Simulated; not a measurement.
The fluorine ion F+, 8 electrons, occupied as [He] 2s2 2p4.

Method: scalar-relativistic Kohn-Sham, r2SCAN, spin-unpolarised, spherical densities, finite nucleus; meta-GGA in the generalised Kohn-Sham scheme; Fermi nuclear charge, rms radius 2.8976 fm; computed with a radial shooting solver on a logarithmic mesh with Libxc functionals.

Energy parts (hartree):
total: -99.04723
kinetic: 98.99530
electron-nucleus: -232.20247
Hartree: 43.88918
exchange-correlation: -9.72923

Orbitals (lengths in bohr, moments of r in powers of bohr; <r^-3> diverges for s and p1/2; r(max) is where P^2 peaks):
\begin{tabular}{lrrrrr}
orbital & occ. & eigenvalue (hartree) & <r^-3> & <r^4> & r(max) \\ \hline
1s & 2 & -25.38304 & - & 0.004597 & 0.1144 \\
2s & 2 & -1.80636 & - & 2.339 & 0.7512 \\
2p & 4 & -1.05741 & 9.005 & 3.541 & 0.6859 \\
\end{tabular}

The highest occupied level is 2p at -28.774 eV. For comparison, the ionisation energy in NIST's Atomic Spectra Database is 34.971 eV (measured). In exact Kohn-Sham theory the highest level is minus the ionisation energy, but local and semilocal functionals leave it too shallow, through self-interaction and a potential that decays too fast; potentials with the right tail come closer. The electron density at the nucleus is 466.8 e/bohr^3 (large components only). Summed over all electrons, <r^2> = 7.227 bohr^2, which gives a Langevin (diamagnetic) susceptibility term of -5.72 x 10^-6 cm^3/mol.

Beside tabulated values, note that spin-unpolarised runs miss the spin-polarisation part of the exchange energy of open shells.

The run behind this took 0.06 s (wall time) on one thread (processor not recorded).
